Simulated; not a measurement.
Relaxation of Ru(C5H4COMe)2 (C14H14O2Ru) with RKS PBE-D4/def2-SVP.

```sh
$ dft run in.yaml --threads 2 --pin off --events-out ev --progress --plain --max-ram 22528MiB --backend cuda --devices 0, --max-vram 18GiB
```

```yaml
crystal:
  periodic: [false, false, false]
  atoms:
    - {symbol: Ru, position_ang: [-0.004740, 0.002400, 0.002370]}
    - {symbol: C, position_ang: [-0.602460, -1.074050, 1.840700]}
    - {symbol: C, position_ang: [-1.341300, -2.340060, 1.966900]}
    - {symbol: C, position_ang: [-0.498650, -3.596990, 1.954920]}
    - {symbol: O, position_ang: [-2.546730, -2.371880, 2.100150]}
    - {symbol: C, position_ang: [-1.218920, 0.223890, 1.836120]}
    - {symbol: C, position_ang: [-0.198170, 1.202050, 1.867990]}
    - {symbol: C, position_ang: [1.061220, 0.532360, 1.878720]}
    - {symbol: C, position_ang: [0.821640, -0.867460, 1.849980]}
    - {symbol: H, position_ang: [-1.148190, -4.467970, 1.966280]}
    - {symbol: H, position_ang: [0.132900, -3.620270, 1.069570]}
    - {symbol: H, position_ang: [0.138520, -3.615550, 2.837130]}
    - {symbol: H, position_ang: [-2.282180, 0.394420, 1.936730]}
    - {symbol: H, position_ang: [-0.345490, 2.267550, 1.984210]}
    - {symbol: H, position_ang: [2.023810, 1.002830, 2.031850]}
    - {symbol: H, position_ang: [1.574720, -1.630300, 1.997140]}
    - {symbol: C, position_ang: [-0.035240, 1.229420, -1.839200]}
    - {symbol: C, position_ang: [-0.109460, 2.692760, -1.971680]}
    - {symbol: C, position_ang: [1.216780, 3.421320, -1.962490]}
    - {symbol: O, position_ang: [-1.164860, 3.274640, -2.109830]}
    - {symbol: C, position_ang: [-1.178340, 0.358630, -1.837160]}
    - {symbol: C, position_ang: [-0.719550, -0.978870, -1.864450]}
    - {symbol: C, position_ang: [0.706660, -0.961390, -1.868920]}
    - {symbol: C, position_ang: [1.135620, 0.392400, -1.841470]}
    - {symbol: H, position_ang: [1.041050, 4.493410, -1.981260]}
    - {symbol: H, position_ang: [1.786840, 3.157250, -1.074440]}
    - {symbol: H, position_ang: [1.792440, 3.139070, -2.842060]}
    - {symbol: H, position_ang: [-2.200560, 0.694450, -1.943970]}
    - {symbol: H, position_ang: [-1.338980, -1.858120, -1.981250]}
    - {symbol: H, position_ang: [1.346800, -1.821490, -2.017480]}
    - {symbol: H, position_ang: [2.154840, 0.725530, -1.985110]}
basis:
  gaussian: {orbitals: def2-SVP}
hamiltonian: {xc: pbe, dispersion: d4}
scf: {lower_state_search: "off"}
output: {orbitals: {seedname: orbitals}}
relax: {f_tol: 0.03, max_steps: 70}
```

Hardware: 2 threads of AMD EPYC 7R13 on a shared host and a share (18 GiB) of an NVIDIA H100 80GB HBM3. Wall time 26 s, peak host memory 1 GiB.

Positions (Å) and forces (eV/Å) at steps 1, 2, 3, 4, 5, 7, 8 of 8:

```xyz
31
step=1 energy=-21389.3551 eV
Ru   -0.005    0.002    0.002    0.015   -0.015   -0.002
C    -0.602   -1.074    1.841   -0.025    0.331   -0.114
C    -1.341   -2.340    1.967    0.734   -0.431   -0.279
C    -0.499   -3.597    1.955   -0.454    0.273   -0.033
O    -2.547   -2.372    2.100   -1.082    0.087    0.106
C    -1.219    0.224    1.836   -0.264   -0.177   -0.013
C    -0.198    1.202    1.868    0.110    0.142   -0.019
C     1.061    0.532    1.879    0.138    0.119   -0.036
C     0.822   -0.867    1.850   -0.008   -0.151    0.007
H    -1.148   -4.468    1.966   -0.386   -0.502    0.021
H     0.133   -3.620    1.070    0.489   -0.021   -0.518
H     0.139   -3.616    2.837    0.494   -0.053    0.530
H    -2.282    0.394    1.937   -0.551    0.060   -0.171
H    -0.345    2.268    1.984   -0.081    0.573   -0.176
H     2.024    1.003    2.032    0.515    0.250   -0.175
H     1.575   -1.630    1.997    0.380   -0.412   -0.196
C    -0.035    1.229   -1.839   -0.168   -0.293    0.118
C    -0.109    2.693   -1.972    0.855    0.042    0.272
C     1.217    3.421   -1.962   -0.524   -0.032    0.036
O    -1.165    3.275   -2.110   -1.011    0.424   -0.108
C    -1.178    0.359   -1.837   -0.135    0.277    0.012
C    -0.720   -0.979   -1.864    0.028   -0.166    0.024
C     0.707   -0.961   -1.869    0.073   -0.173    0.034
C     1.136    0.392   -1.841    0.054    0.149   -0.009
H     1.041    4.493   -1.981   -0.113    0.624   -0.024
H     1.787    3.157   -1.074    0.444   -0.202    0.519
H     1.792    3.139   -2.842    0.463   -0.184   -0.526
H    -2.201    0.694   -1.944   -0.529    0.202    0.170
H    -1.339   -1.858   -1.981   -0.336   -0.474    0.176
H     1.347   -1.821   -2.017    0.341   -0.455    0.178
H     2.155    0.726   -1.985    0.532    0.189    0.197
31
step=2 energy=-21389.6786 eV
Ru   -0.008    0.003    0.002   -0.061    0.018   -0.002
C    -0.599   -1.054    1.822   -0.022    0.090   -0.061
C    -1.343   -2.336    1.894    0.158   -0.158    0.246
C    -0.506   -3.604    1.915   -0.190    0.113   -0.135
O    -2.561   -2.359    2.016   -0.195    0.034   -0.139
C    -1.223    0.248    1.807   -0.320   -0.001   -0.059
C    -0.193    1.235    1.818    0.014    0.391   -0.118
C     1.077    0.562    1.827    0.375    0.224   -0.092
C     0.834   -0.848    1.823    0.232   -0.243   -0.060
H    -1.170   -4.480    1.922   -0.103   -0.132   -0.015
H     0.162   -3.641    1.038    0.155   -0.037   -0.129
H     0.127   -3.622    2.819    0.132    0.006    0.138
H    -2.307    0.421    1.809    0.033   -0.027    0.016
H    -0.342    2.326    1.807    0.005   -0.124    0.006
H     2.066    1.048    1.848   -0.140   -0.072    0.005
H     1.606   -1.629    1.858   -0.077    0.040   -0.003
C    -0.041    1.210   -1.821   -0.059   -0.076    0.058
C    -0.113    2.690   -1.899    0.211    0.070   -0.231
C     1.213    3.431   -1.921   -0.219   -0.011    0.130
O    -1.184    3.269   -2.025   -0.189    0.058    0.133
C    -1.193    0.339   -1.808   -0.282    0.149    0.057
C    -0.730   -1.011   -1.815   -0.172   -0.352    0.119
C     0.707   -0.996   -1.819    0.233   -0.376    0.094
C     1.138    0.369   -1.815    0.311    0.115    0.060
H     1.027    4.515   -1.934   -0.032    0.164    0.015
H     1.822    3.162   -1.042    0.154   -0.038    0.129
H     1.785    3.152   -2.823    0.116   -0.066   -0.136
H    -2.235    0.683   -1.816    0.043    0.008   -0.015
H    -1.363   -1.911   -1.804    0.063    0.108   -0.008
H     1.363   -1.881   -1.835   -0.092    0.130   -0.006
H     2.182    0.709   -1.847   -0.084   -0.003    0.003
31
step=3 energy=-21389.7101 eV
Ru   -0.007    0.002    0.002   -0.014    0.002    0.000
C    -0.586   -1.018    1.828    0.028    0.021    0.241
C    -1.332   -2.305    1.900   -0.297   -0.094   -0.529
C    -0.510   -3.585    1.867   -0.003    0.019    0.174
O    -2.562   -2.323    1.934    0.305    0.032    0.126
C    -1.216    0.286    1.793   -0.076    0.048    0.001
C    -0.180    1.278    1.774    0.006    0.108   -0.050
C     1.096    0.604    1.790    0.096    0.065   -0.042
C     0.852   -0.813    1.819    0.089   -0.021   -0.015
H    -1.188   -4.460    1.807    0.052    0.090   -0.003
H     0.195   -3.587    1.008   -0.057    0.021    0.054
H     0.100   -3.661    2.794   -0.007   -0.036   -0.081
H    -2.301    0.455    1.792    0.076   -0.022    0.021
H    -0.331    2.368    1.730    0.007   -0.122    0.021
H     2.084    1.091    1.784   -0.111   -0.057    0.020
H     1.623   -1.596    1.850   -0.074    0.053    0.028
C    -0.045    1.172   -1.827    0.016   -0.034   -0.237
C    -0.118    2.658   -1.903   -0.214    0.216    0.506
C     1.201    3.417   -1.872   -0.012   -0.014   -0.167
O    -1.201    3.238   -1.943    0.249   -0.166   -0.118
C    -1.203    0.302   -1.795   -0.092   -0.006    0.001
C    -0.739   -1.055   -1.772   -0.046   -0.097    0.049
C     0.704   -1.042   -1.782    0.055   -0.103    0.042
C     1.138    0.329   -1.812    0.088   -0.019    0.017
H     1.000    4.505   -1.819    0.005   -0.103    0.005
H     1.826    3.099   -1.010   -0.058    0.008   -0.053
H     1.779    3.198   -2.797    0.009    0.034    0.080
H    -2.245    0.650   -1.799    0.080   -0.016   -0.021
H    -1.373   -1.954   -1.729    0.062    0.105   -0.021
H     1.359   -1.927   -1.772   -0.072    0.102   -0.021
H     2.182    0.671   -1.839   -0.090   -0.014   -0.028
31
step=4 energy=-21389.7322 eV
Ru   -0.006    0.002    0.001    0.048   -0.012    0.000
C    -0.581   -1.004    1.826    0.022    0.000    0.142
C    -1.331   -2.292    1.852   -0.210   -0.017    0.028
C    -0.511   -3.573    1.847    0.021    0.003    0.002
O    -2.559   -2.306    1.901    0.234    0.013   -0.045
C    -1.211    0.301    1.792    0.002    0.027   -0.022
C    -0.174    1.294    1.762    0.002   -0.038   -0.003
C     1.103    0.619    1.780   -0.045   -0.022   -0.008
C     0.858   -0.799    1.820    0.009    0.027   -0.028
H    -1.191   -4.445    1.794    0.051    0.075   -0.009
H     0.198   -3.587    0.992   -0.043   -0.005    0.050
H     0.097   -3.640    2.777   -0.044    0.006   -0.080
H    -2.294    0.469    1.797    0.023   -0.007    0.002
H    -0.325    2.380    1.718   -0.004   -0.029    0.009
H     2.088    1.103    1.777   -0.019   -0.012    0.006
H     1.626   -1.582    1.858   -0.020    0.009    0.013
C    -0.048    1.157   -1.826    0.020   -0.011   -0.143
C    -0.123    2.645   -1.856   -0.171    0.107   -0.025
C     1.194    3.406   -1.852    0.018   -0.011   -0.003
O    -1.207    3.221   -1.909    0.195   -0.115    0.045
C    -1.206    0.286   -1.795   -0.011   -0.025    0.022
C    -0.741   -1.071   -1.761    0.019    0.032    0.002
C     0.704   -1.058   -1.773   -0.030    0.040    0.008
C     1.137    0.314   -1.813   -0.004   -0.027    0.028
H     0.991    4.494   -1.803    0.011   -0.089    0.009
H     1.828    3.096   -0.993   -0.036    0.024   -0.049
H     1.768    3.183   -2.779   -0.042    0.015    0.079
H    -2.246    0.634   -1.804    0.024   -0.005   -0.002
H    -1.374   -1.967   -1.717    0.010    0.027   -0.009
H     1.357   -1.940   -1.765   -0.011    0.019   -0.006
H     2.178    0.658   -1.848   -0.022    0.000   -0.013
31
step=5 energy=-21389.7400 eV
Ru    0.009   -0.003    0.001   -0.073    0.032    0.002
C    -0.577   -0.978    1.841    0.043   -0.002    0.048
C    -1.338   -2.258    1.839    0.001   -0.011   -0.011
C    -0.516   -3.535    1.811    0.018   -0.006   -0.001
O    -2.564   -2.262    1.864    0.001   -0.034   -0.003
C    -1.198    0.328    1.785    0.000    0.038    0.011
C    -0.154    1.312    1.748    0.027   -0.002   -0.002
C     1.118    0.629    1.776   -0.019    0.019    0.003
C     0.864   -0.786    1.830   -0.017    0.006   -0.006
H    -1.186   -4.411    1.738    0.008    0.033   -0.029
H     0.192   -3.516    0.955   -0.035   -0.048    0.044
H     0.093   -3.621    2.737   -0.012    0.009   -0.037
H    -2.280    0.501    1.784    0.012    0.006   -0.002
H    -0.301    2.400    1.701    0.012   -0.035   -0.017
H     2.106    1.104    1.775   -0.010    0.005   -0.004
H     1.623   -1.575    1.875    0.006   -0.002    0.028
C    -0.056    1.132   -1.841    0.039   -0.020   -0.046
C    -0.144    2.618   -1.843    0.007    0.008    0.011
C     1.172    3.376   -1.815    0.017   -0.003   -0.001
O    -1.231    3.184   -1.872    0.015    0.029    0.003
C    -1.207    0.256   -1.789   -0.019   -0.033   -0.011
C    -0.732   -1.097   -1.748    0.025   -0.011    0.002
C     0.712   -1.074   -1.770   -0.026   -0.010   -0.003
C     1.136    0.300   -1.824   -0.017    0.002    0.005
H     0.978    4.462   -1.748   -0.008   -0.032    0.029
H     1.790    3.039   -0.955   -0.009    0.054   -0.041
H     1.755    3.168   -2.738   -0.014   -0.002    0.036
H    -2.247    0.600   -1.791    0.008   -0.011    0.002
H    -1.362   -1.996   -1.701    0.025    0.023    0.014
H     1.372   -1.950   -1.764   -0.010   -0.001    0.003
H     2.173    0.651   -1.865    0.005   -0.001   -0.027
31
step=7 energy=-21389.7442 eV
Ru    0.018   -0.004    0.001   -0.026    0.011    0.000
C    -0.569   -0.958    1.853   -0.006   -0.009   -0.002
C    -1.336   -2.236    1.826    0.019    0.025    0.003
C    -0.527   -3.521    1.782    0.002   -0.004   -0.001
O    -2.562   -2.236    1.838   -0.010   -0.005    0.002
C    -1.185    0.352    1.782    0.006   -0.007   -0.006
C    -0.137    1.330    1.731    0.001   -0.008    0.002
C     1.131    0.643    1.769    0.003   -0.004    0.001
C     0.872   -0.770    1.841   -0.002   -0.005   -0.002
H    -1.212   -4.383    1.690   -0.004    0.002    0.003
H     0.183   -3.509    0.931    0.003    0.002   -0.005
H     0.077   -3.629    2.708   -0.003   -0.002    0.002
H    -2.266    0.530    1.775   -0.001    0.004   -0.002
H    -0.278    2.416    1.662    0.001    0.005    0.000
H     2.121    1.115    1.760    0.003    0.002    0.002
H     1.629   -1.561    1.905    0.000    0.001    0.002
C    -0.058    1.110   -1.853   -0.002    0.010    0.004
C    -0.153    2.598   -1.829    0.005   -0.030   -0.007
C     1.156    3.368   -1.784    0.003    0.003    0.002
O    -1.242    3.160   -1.845   -0.005    0.008   -0.001
C    -1.206    0.230   -1.786    0.009    0.003    0.006
C    -0.725   -1.120   -1.732    0.004    0.006   -0.002
C     0.717   -1.092   -1.763    0.005    0.002   -0.002
C     1.136    0.282   -1.835    0.001    0.004    0.003
H     0.943    4.449   -1.696   -0.004    0.000   -0.002
H     1.778    3.034   -0.929    0.003   -0.003    0.005
H     1.745    3.184   -2.707   -0.002    0.003   -0.001
H    -2.249    0.568   -1.784   -0.003   -0.003    0.002
H    -1.350   -2.021   -1.664   -0.001   -0.005    0.000
H     1.379   -1.966   -1.750    0.001   -0.003   -0.002
H     2.172    0.637   -1.895    0.000   -0.001   -0.001
31
step=8 energy=-21389.7444 eV
Ru    0.018   -0.004    0.000    0.014   -0.005    0.000
C    -0.569   -0.956    1.854   -0.010   -0.005   -0.009
C    -1.337   -2.232    1.826    0.008    0.013    0.002
C    -0.531   -3.519    1.780    0.000   -0.003   -0.003
O    -2.563   -2.230    1.840   -0.003   -0.001    0.002
C    -1.182    0.355    1.782   -0.001   -0.004   -0.001
C    -0.133    1.331    1.731   -0.001    0.003   -0.001
C     1.134    0.641    1.768    0.002    0.000    0.001
C     0.872   -0.771    1.840   -0.003   -0.001    0.002
H    -1.219   -4.379    1.687   -0.001   -0.001    0.002
H     0.178   -3.508    0.928    0.002    0.002   -0.002
H     0.073   -3.630    2.705   -0.001   -0.001    0.002
H    -2.263    0.535    1.774    0.001    0.002    0.002
H    -0.271    2.417    1.661    0.001    0.001    0.001
H     2.125    1.112    1.759    0.000    0.000   -0.001
H     1.628   -1.563    1.906   -0.001    0.001   -0.002
C    -0.059    1.108   -1.854   -0.007    0.010    0.007
C    -0.156    2.595   -1.830    0.001   -0.015    0.004
C     1.151    3.368   -1.781    0.001    0.003    0.001
O    -1.246    3.156   -1.848   -0.002    0.003   -0.005
C    -1.205    0.226   -1.787    0.002    0.004    0.001
C    -0.722   -1.123   -1.731   -0.002   -0.002    0.001
C     0.721   -1.092   -1.763    0.002    0.000   -0.001
C     1.137    0.283   -1.835   -0.002    0.002   -0.002
H     0.935    4.448   -1.692   -0.001    0.001   -0.002
H     1.773    3.035   -0.925    0.000   -0.003    0.001
H     1.743    3.187   -2.703    0.000    0.002   -0.002
H    -2.248    0.562   -1.783    0.000   -0.002   -0.002
H    -1.344   -2.025   -1.663    0.001   -0.001   -0.001
H     1.385   -1.965   -1.750    0.000    0.000    0.001
H     2.172    0.639   -1.897   -0.001    0.000    0.002
```

In the def2 sets Ru takes a core potential; there is no spin–orbit coupling. The relaxation made no stability test and no search for a lower SCF solution.
